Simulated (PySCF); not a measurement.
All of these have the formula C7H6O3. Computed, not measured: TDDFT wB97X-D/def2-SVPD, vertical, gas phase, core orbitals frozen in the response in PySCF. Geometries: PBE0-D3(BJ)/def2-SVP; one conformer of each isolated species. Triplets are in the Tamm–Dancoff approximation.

A. `O=COc1ccc(O)cc1`
B. `O=C(O)c1cccc(O)c1`
C. `COC1=CC(=O)C=CC1=O`

Lowest singlet levels (six at most, fewer where fewer were computed) with oscillator strengths:

1. 2.96 eV (f 0.000); 3.17 eV (f 0.001); 3.21 eV (f 0.042); 5.03 eV (f 0.287); 6.18 eV (f 0.000); 6.33 eV (f 0.124); T1 2.20 eV
2. 5.01 eV (f 0.034); 5.60 eV (f 0.249); 5.75 eV (f 0.002); 6.38 eV (f 0.000); 6.58 eV (f 0.222); 6.89 eV (f 0.356)
3. 4.67 eV (f 0.061); 5.27 eV (f 0.000); 5.56 eV (f 0.111); 6.38 eV (f 0.528); 6.64 eV (f 0.000); 6.85 eV (f 0.310); T1 3.65 eV

Question: Match each spectrum to its molecule.

Answer: 1 = C, 2 = A, 3 = B.
- A: S1 at 5.01 eV, HOMO→LUMO+1 (72%), HOMO→LUMO (12%), HOMO-1→LUMO (10%); Löwdin shares by element: HOMO carbon 44% or more, oxygen 16% or more (atoms not listed hold the other 40%); LUMO (one of a set within 0.03 eV) carbon 44% or more, oxygen 14% or more (atoms not listed hold the other 42%); HOMO -8.31 and LUMO 1.09 eV.
- B: S1 at 4.67 eV, HOMO→LUMO (85%); Löwdin shares by element: HOMO carbon 49% or more, oxygen 19% or more (atoms not listed hold the other 32%); LUMO carbon 44% or more, oxygen 12% or more (atoms not listed hold the other 43%); HOMO -8.69 and LUMO 0.09 eV; point group Cs, 2 of its 6 listed states under f = 0.0005.
- C: S1 at 2.96 eV, HOMO-1→LUMO (91%); Löwdin shares by element: HOMO carbon 45% or more, oxygen 32% or more (atoms not listed hold the other 23%); LUMO oxygen 35% or more, carbon 27% or more (atoms not listed hold the other 38%); HOMO -9.24 and LUMO -1.88 eV; point group Cs, 2 of its 6 listed states under f = 0.0005.

Timing: 3 timed runs behind this (TDDFT wB97X-D/def2-SVPD; inputs of 16 atoms) took 76 s to 6.5 min of wall time each, on one thread of Arm Neoverse V1 (where recorded). Some hosts were shared with other jobs.
